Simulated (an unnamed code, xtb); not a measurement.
One start relaxed at several levels (xtb for GFN2-xTB, else the unnamed code in def2-TZVP; correlated levels with the program's default frozen cores; the unnamed code runs unrestricted): [PH3]+, start shape: T-shaped.

```xyz
4

P      0.0191    -0.2657     0.2439
H      0.4655     0.6806     1.2400
H     -0.4274    -1.2120    -0.7521
H     -0.0572     0.7971    -0.7317
```
Charge +1, spin multiplicity 2.

Saddle points are followed down their imaginary modes. Bonds are judged by distance (1.2 times the sum of covalent radii, 1.32 for bridging hydrogen, 1.5 where pieces are held stiffly; atoms across a flat four-ring of two O, N, S or halogen bridges, and doubly bridged s-block atoms, are not joined).

The multiplicity alone is fixed; the levels may sit in different spatial states.

```
level            first stationary point  lowering from it (kcal/mol)                                final structure  point group  P–H bonds (Å)  lowest mode (cm⁻¹)  rough cost (core-s, shared machine)
--------  -----------------------------  ---------------------------  ---------------------------------------------  -----------  -------------  ------------------  -----------------------------------
GFN2-xTB                        minimum                          0.0  same bonds, pyramidal, angles summing to 342°          C3v          1.387                 630                                    -
HF        first-order saddle, 848i cm⁻¹                          5.1  same bonds, pyramidal, angles summing to 338°          C3v          1.388                 888                                    7
r2SCAN    first-order saddle, 569i cm⁻¹                          2.2  same bonds, pyramidal, angles summing to 341°          C3v          1.403                 690                                   30
MP2       first-order saddle, 693i cm⁻¹                          3.4  same bonds, pyramidal, angles summing to 339°          C3v          1.395                 780                                   20
CCSD(T)   first-order saddle, 662i cm⁻¹                          3.1  same bonds, pyramidal, angles summing to 340°          C3v          1.400                 750                                  100
```

GFN2-xTB: The run left the plane of its flat start without a push: numerical noise or an electronic solution of lower symmetry broke it.
GFN2-xTB: This xTB method has no spin polarisation; the multiplicity only sets the occupations.
HF, r2SCAN: At the end point <S²> = 0.76.
MP2, CCSD(T): At the end point <S²> of the reference = 0.76.
